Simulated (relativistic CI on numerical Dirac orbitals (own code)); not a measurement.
## Slater and spin-orbit integrals, At⁺

Computed by Dirac-Coulomb-Breit CI, separate exchange-only KLI orbitals for each configuration, model QED (radiative potential, 1s self-energy scaled to tabulated hydrogen-like ionisation energies), valence Slater integrals scaled by 0.85, P86 correlation energy added to each configuration (own radial code, finite nucleus).

Slater integrals F^k, G^k are unscaled and averaged over j, outside the closed core [Xe] 4f14 5d10; ζ comes from projecting the Hamiltonian with its Breit term on Σ l·s of the shell.

- 6s2 6p4: F^2(6p,6p) = 42822, ζ(6p) = 18173 cm⁻¹; <r>(6p) = 2.489, <r^2>(6p) = 7.036 (bohr units).
- 6s2 6p3 6d: F^2(6p,6p) = 43934, ζ(6p) = 19648, F^2(6p,6d) = 21869, G^1(6p,6d) = 20804, G^3(6p,6d) = 12928, ζ(6d) = 213.46 cm⁻¹; <r>(6p) = 2.43, <r^2>(6p) = 6.703, <r>(6d) = 4.503, <r^2>(6d) = 23.47 (bohr units).
- 6s 6p5: G^1(6s,6p) = 54529, ζ(6p) = 18097 cm⁻¹; <r>(6s) = 1.924, <r^2>(6s) = 4.159, <r>(6p) = 2.468, <r^2>(6p) = 6.924 (bohr units).

In this model ζ of a weakly bound d, f or g electron outside closed shells comes out too small, for d by up to a factor of two or three and at times with the wrong sign; that of an outer p electron is too small as well.

For a near-neutral ion this model can misplace configurations by up to about 10,000 cm⁻¹ (more where the count of f electrons changes) and terms by 10 to 25 % of their spread. Rates follow the energies as ν³ (E1, M1) or ν⁵ (E2), so they and the lifetimes can be off by large factors. The fine structure of a lone outer electron comes out too small, for d and f at times inverted, and misplaced configurations move strength between like terms.

Averages of the first 10 configurations, taken without configuration mixing, which lowers the lowest level and can move excited configurations by several eV; other configurations of the list can lie among them:

```json
{"Configuration": "6s2 6p4", "Parity": "even", "States": "15", "Average energy above the lowest level (eV)": "2.9"}
{"Configuration": "6s2 6p3 6d", "Parity": "odd", "States": "200", "Average energy above the lowest level (eV)": "14.8"}
{"Configuration": "6s 6p5", "Parity": "odd", "States": "12", "Average energy above the lowest level (eV)": "17.6"}
{"Configuration": "6s2 6p3 7s", "Parity": "odd", "States": "40", "Average energy above the lowest level (eV)": "13.1"}
{"Configuration": "6s2 6p3 7p", "Parity": "even", "States": "120", "Average energy above the lowest level (eV)": "15.6"}
{"Configuration": "6s2 6p3 8s", "Parity": "odd", "States": "40", "Average energy above the lowest level (eV)": "17.6"}
{"Configuration": "6p6", "Parity": "even", "States": "1", "Average energy above the lowest level (eV)": "34.6"}
{"Configuration": "6s2 6p3 7d", "Parity": "odd", "States": "200", "Average energy above the lowest level (eV)": "18.2"}
{"Configuration": "6s2 6p3 8p", "Parity": "even", "States": "120", "Average energy above the lowest level (eV)": "18.5"}
{"Configuration": "6s2 6p3 5f", "Parity": "even", "States": "280", "Average energy above the lowest level (eV)": "18.3"}
```

Cost: the calculation behind this took 4.4 s of wall time on one thread of Intel Xeon Platinum 8375C (Ice Lake). The host was shared, so the time is rough.
